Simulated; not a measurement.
The plutonium ion Pu6+ is in [Rn] 5f(5/2: 2, 7/2: 0). All-electron calculation, Dirac Kohn-Sham, relativistic LDA (MacDonald-Vosko exchange, VWN5 correlation), spin-unpolarised, spherical densities, finite nucleus; Fermi nuclear charge, rms radius of each element as measured or else 0.836 A^(1/3) + 0.57 fm. Program: a radial shooting solver on a logarithmic mesh with Libxc functionals. Sub-shells are occupied by j as written (lower j first in brackets). One electron is removed from 6p1/2, 5f5/2, 6s1/2, 6p3/2 in turn, with full relaxation. Which removal costs least, and what does each cost?

Answer. 5f5/2 86.256 eV; 6p3/2 93.064 eV; 6p1/2 106.89 eV; 6s1/2 128.25 eV. The 5f5/2 electron leaves first.

Time and hardware: 5 timed runs behind this needed 0.18 to 0.21 s of wall time each (median 0.19 s), on one thread (processor not recorded).
